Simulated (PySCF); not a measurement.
An excited-state job on 1,1,2-trimethoxyethane (`COCC(OC)OC`).

Method: TDDFT PBE0/def2-SVPD, vertical, gas phase, core orbitals frozen in the response (PySCF 2.14.0, density-fitted response routines). Geometry: GFN2-xTB. The input is one job of a driver script: a line of settings, then coordinates in Å.

Command:
```bash
OMP_NUM_THREADS=1 python probes_run.py task.json out
```

Input:
```
{"job": {"kind": "uv", "xc": "PBE0", "basis": "def2-SVPD", "nstates": 6, "ntriplets": 2}, "charge": 0, "multiplicity": 1}
C      2.631539    -0.737709     0.040591
O      1.459407    -1.181650     0.683917
C      0.523796    -0.174769     0.953633
C     -0.095887     0.473725    -0.305186
O     -1.255124     1.127993     0.134989
C     -1.821985     1.988661    -0.832568
O     -0.343948    -0.424179    -1.347552
C     -1.167809    -1.529083    -1.012615
H      3.097347     0.085537     0.595748
H      2.430862    -0.413549    -0.985047
H      3.306930    -1.591149     0.022641
H      0.965115     0.628445     1.561434
H     -0.276316    -0.647557     1.526405
H      0.603297     1.202640    -0.751094
H     -2.003911     1.459084    -1.771969
H     -2.763991     2.338171    -0.416022
H     -1.160869     2.841604    -1.025006
H     -0.621634    -2.251834    -0.402018
H     -2.064216    -1.198207    -0.481291
H     -1.447750    -1.985493    -1.960071
```

Output:
```
coarse grid: 16128 points
cycle   1  E = -422.4204858077  dE =  8.754e-01  |g| = 7.920e-01  |ddm| = 6.412e+00
cycle   2  E = -422.2835939089  dE =  1.369e-01  |g| = 1.176e+00  |ddm| = 3.267e+00
cycle   3  E = -422.5391712405  dE = -2.556e-01  |g| = 7.466e-02  |ddm| = 1.938e+00
cycle   4  E = -422.5400155898  dE = -8.443e-04  |g| = 3.444e-02  |ddm| = 1.381e-01
cycle   5  E = -422.5402270979  dE = -2.115e-04  |g| = 1.192e-02  |ddm| = 5.386e-02
cycle   6  E = -422.5402504583  dE = -2.336e-05  |g| = 3.398e-03  |ddm| = 1.829e-02
cycle   7  E = -422.5402528460  dE = -2.388e-06  |g| = 4.803e-04  |ddm| = 4.945e-03
final grid: 154128 points
cycle   8  E = -422.6195068132  dE = -6.131e-05  |g| = 1.483e-02  |ddm| = 2.155e-01
cycle   9  E = -422.6194682497  dE =  3.856e-05  |g| = 2.097e-02  |ddm| = 5.474e-02
cycle  10  E = -422.6195495856  dE = -8.134e-05  |g| = 1.564e-03  |ddm| = 2.941e-02
cycle  11  E = -422.6195501524  dE = -5.668e-07  |g| = 2.062e-04  |ddm| = 2.354e-03
cycle  12  E = -422.6195501594  dE = -7.003e-09  |g| = 1.102e-04  |ddm| = 7.211e-04
cycle  13  E = -422.6195501615  dE = -2.086e-09  |g| = 3.674e-05  |ddm| = 1.848e-04
cycle  14  E = -422.6195501618  dE = -2.539e-10  |g| = 4.741e-06  |ddm| = 6.799e-05
converged SCF energy = -422.6195501618

Static polarisability (au): isotropic 76.374, principal 67.716 75.847 85.558

Singlet excitations
state   eV       nm        f      main configurations
  1   6.8819    180.2   0.01666   H->L 0.91
  2   7.3549    168.6   0.00073   H->L+2 0.45, H->L+1 0.33, H->L+4 0.10
  3   7.4849    165.6   0.01756   H->L+2 0.44, H->L+1 0.26, H-1->L 0.21
  4   7.5812    163.5   0.02429   H-1->L 0.53, H-2->L 0.25
  5   7.7233    160.5   0.00939   H-2->L 0.50, H->L+3 0.17, H-1->L 0.12
  6   7.8641    157.7   0.00488   H->L+3 0.67, H-2->L 0.10, H->L+1 0.09

Triplet excitations (Tamm-Dancoff, eV): 6.7489 7.1605
```

The SCF starts on a coarse grid where the log names one; the energy can jump when the final grid takes over, and dE then counts from the start density on the new grid. H and L stand for HOMO and LUMO; the number after each pair is its weight.

Q: Give the mean polarisability as a volume in Å³, and the ratio of the largest to the smallest principal value.

A: 76.374 au × 0.148185 = 11.32 Å³; 85.558/67.716 = 1.26.

In short: HOMO -7.31 eV, LUMO 0.66 eV; lowest singlet 6.88 eV; lowest triplet 6.75 eV (Tamm–Dancoff); mean polarisability 76.4 au.

On one thread of an Arm Neoverse V1, no GPU, shared host with 32 logical CPUs at a one-minute load of 12, this took 65 s of wall time (grids of density and orbitals included) and 1.1 GiB of memory at its peak.

One conformer stands for the species.
Labels such as C1 count atoms from 1, the log's own numbers from 0.
